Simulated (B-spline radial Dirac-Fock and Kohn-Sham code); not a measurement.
**Subshell cross sections of Bh⁷⁺, photon energy 1000 eV**

System: bohrium as Bh⁷⁺ in the configuration [Rn] 5f14 (predicted ground configuration).

The run's input, task.json:

```json
{"items": [{
  "Z": 107,
  "q": 7,
  "cfg": [[1, 0, 2], [2, 0, 2], [2, 1, 6], [3, 0, 2], [3, 1, 6], [3, 2, 10], [4, 0, 2], [4, 1, 6], [4, 2, 10], [4, 3, 14], [5, 0, 2], [5, 1, 6], [5, 2, 10], [5, 3, 14], [6, 0, 2], [6, 1, 6]],
  "A": 270,
  "rrms": 5.9733,
  "do": ["binding", "quiet", "photo", "scan"],
  "hv": [21.22, 40.81, 57.9, 114.0, 248.0, 274.0, 398.0, 800, 1000, 2000, 3990.0, 4310.0, 9251.7, 19700.0, 100000, 150000]
}]}
```

Run with: `python xray_run.py task.json out`

These are calculated numbers from a B-spline atomic structure program; the model is Dirac-Hartree-Slater photoionisation with all multipoles and Dirac-Fock thresholds. The asymmetry parameter β is from the dipole term alone. Kinetic energies are from the vacuum level.

The last column is dσ/dΩ = σ/(4π) · [1 − (β/2) P₂(cos θ)] at θ = 0° from the beam of unpolarised light.

| subshell | electrons | binding (eV) | kinetic (eV) | σ (kb) | β | dσ/dΩ (kb/sr) |
| --- | --- | --- | --- | --- | --- | --- |
| 4f5/2 | 6 | 923.0 | 76.97 | 1490 | 0.64 | 80.4 |
| 4f7/2 | 8 | 896.3 | 103.7 | 1970 | 0.50 | 118 |
| 5s | 2 | 728.6 | 271.4 | 20.1 | 0.21 | 1.43 |
| 5p1/2 | 2 | 628.1 | 371.9 | 13.2 | -0.01 | 1.06 |
| 5p3/2 | 4 | 476.3 | 523.7 | 82.1 | 0.36 | 5.35 |
| 5d3/2 | 4 | 328.6 | 671.4 | 78.2 | 0.12 | 5.85 |
| 5d5/2 | 6 | 306.2 | 693.8 | 130 | 0.75 | 6.47 |
| 5f5/2 | 6 | 133.7 | 866.3 | 156 | 0.76 | 7.68 |
| 5f7/2 | 8 | 129.7 | 870.3 | 202 | 0.82 | 9.47 |
| 6s | 2 | 196.3 | 803.7 | 5.75 | 0.64 | 0.312 |
| 6p1/2 | 2 | 159.4 | 840.6 | 3.37 | 0.20 | 0.241 |
| 6p3/2 | 4 | 127.7 | 872.3 | 17.8 | 0.67 | 0.939 |

Branching ratios of the spin-orbit partners (statistical value in brackets): 4f 1.33 (1.33), 5p 6.22 (2.00), 5d 1.66 (1.50), 5f 1.30 (1.33), 6p 5.28 (2.00).
